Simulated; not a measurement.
Al2+, 11 electrons, occupied as [Ne] 3p1 (not the ground configuration).

All-electron calculation, scalar-relativistic Kohn-Sham, LDA (Slater exchange, Perdew-Wang correlation), spin-polarised, spherical densities, finite nucleus; open shells are filled with parallel spins first; Fermi nuclear charge, rms radius 3.061 fm. Program: a radial shooting solver on a logarithmic mesh with Libxc functionals.

Energy parts (Ry):
total: -481.22521
kinetic: 481.66704
electron-nucleus: -1135.75386
Hartree: 206.84095
exchange-correlation: -33.97934

Orbitals (lengths in bohr, moments of r in powers of bohr; <r^-3> diverges for s and p1/2):
orbital,occ.,eigenvalue (Ry),<1/r>,<r^-3>,<r>
1s up,1,-112.2256,12.59,-,0.1206
1s down,1,-112.2175,12.59,-,0.1206
2s up,1,-9.52680,2.335,-,0.6275
2s down,1,-9.51598,2.336,-,0.6269
2p up,3,-6.74992,2.215,36.01,0.6014
2p down,3,-6.73594,2.217,36.05,0.6002
3p up,1,-1.36614,0.5351,2.906,2.504
3p down,0,-1.23650,0.5276,2.846,2.557

The highest occupied level is 3p up at -18.587 eV. Spin moment in Bohr magnetons: 1.

The run behind this took 0.09 s of wall time on one thread (processor not recorded).
